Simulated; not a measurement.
A set of 12 reactions (ligand exchange), with CCSD(T)/CBS values in kJ/mol:

```csv
reaction,ΔE
`[OH][Cd][O][SiH3]` + HCl → `[OH][Cd][Cl]` + `O[SiH3]`,-94.0
`C[N](C)[In]([SH])[N](C)C` + H–F → `C[N](C)[In]([F])[SH]` + `CNC`,-56.7
`O=CB[SiH3]` + `C[SiH2]O` → `C[SiH2]OB[SiH3]` + `C=O`,-134.7
`CC[SiH2]P` + CH₃SH → `CC[SiH2]SC` + PH₃,-40.4
`C[CH2][SbH][SH]` + H–F → `[F][SbH][SH]` + `CC`,-58.4
`CS[Si]O` + NH₃ → `CS[Si]N` + H₂O,27.4
`[CH3][In]([SH])[SH]` + NH₃ → `[NH2][In]([SH])[SH]` + CH₄,-23.3
`CC(C)[Si]Cl` + CH₃SH → `CS[Si]Cl` + `CCC`,-122.5
`[OH][Cd][Cl]` + `O[SiH3]` → `[SiH3][O][Cd][Cl]` + H₂O,-23.4
`CB[SiH2][AlH2]` + H₂S → `CBS` + `[AlH2][SiH3]`,-103.8
`CN([SiH3])B[SiH3]` + `[SiH3]S` → `[SiH3]BS[SiH3]` + `CN[SiH3]`,45.9
`C=C(CCl)[SiH2]F` + CH₃OH → `CO[SiH2]F` + `C=CCCl`,-110.9
```

Isolated molecules relaxed with PBE0-D4/def2-TZVP; ΔE leaves out vibrations. CBS: MP2 limit from def2 TZ/QZ plus the TZ coupled-cluster correction, frozen cores. This one scheme is used for every species. DFT in def2-TZVPP. B3LYP here is the variant with VWN-RPA as its local correlation; programs differ in this. Elements past krypton have def2 core potentials. For Cd, In, Sb outer-core shells are correlated without core-valence functions, which leaves a few kJ/mol of doubt a bond. Each species was taken in one conformer, which may not be the lowest.

Task: Give the mean, mean absolute and largest difference (level minus CCSD(T)/CBS, kJ/mol) for: r2SCAN-D4, PBE0-D4, ωB97X-V, B2PLYP, PBE, r2SCAN, PBE0, B3LYP, MP2/def2-TZVPP, SCS-MP2/def2-TZVPP, CCSD/def2-TZVPP, HF/def2-QZVPP, SCS-MP2/def2-QZVPP, MP2/CBS(def2). (Estimate.)

Result: The calculation gave: 
```
             level   mean  mean absolute  largest
         r2SCAN-D4   -2.5            6.6    -19.5
           PBE0-D4   -0.2            4.9     -9.7
           ωB97X-V   -2.5            4.1    -18.7
            B2PLYP   -4.0            6.2    -19.5
               PBE   -0.8           10.2    -23.8
            r2SCAN   -3.1            7.5    -23.5
              PBE0   -2.1            7.0    -20.5
             B3LYP   -6.3            9.5    -32.8
    MP2/def2-TZVPP    1.5            4.1     13.2
SCS-MP2/def2-TZVPP   -0.9            3.5      9.9
   CCSD/def2-TZVPP    0.1            3.4     -7.8
     HF/def2-QZVPP  -13.6           14.7    -42.1
SCS-MP2/def2-QZVPP   -1.9            3.0     -6.7
     MP2/CBS(def2)   -0.1            3.0      8.3
```

The largest T1 diagnostic in the set is 0.021, for `O=CB[SiH3]` (customary mark 0.02).

CCSD(T)/CBS is a level of theory with its own doubt, and the functionals carry their triple-zeta basis error, so these figures describe this set and don't rank the functionals.

Wall-clock times of runs on species here (2 to 21 atoms): PBE0-D4/def2-TZVPP single point (42 runs), 0.15 to 5.5 s each on 2 to 4 threads, plus one NVIDIA H100 GPU for 4 of the runs; wB97X-V/def2-TZVPP single point (42 runs), 0.4 to 15 s each on 2 to 4 threads, plus one NVIDIA H100 GPU for 4 of the runs; PBE0-D4/def2-TZVP relaxation (42 runs), 0.6 s to 1.7 min each on 2 to 4 threads, plus one NVIDIA H100 GPU for 4 of the runs; PBE0-D4/def2-TZVP vibrational analysis (35 runs), 0.8 s to 4.4 min each on 2 to 4 threads. They ran on various AMD EPYC, Arm Neoverse and Intel Xeon processors (where recorded). Some hosts and some GPUs were shared, so the times are rough. The program was a development build.
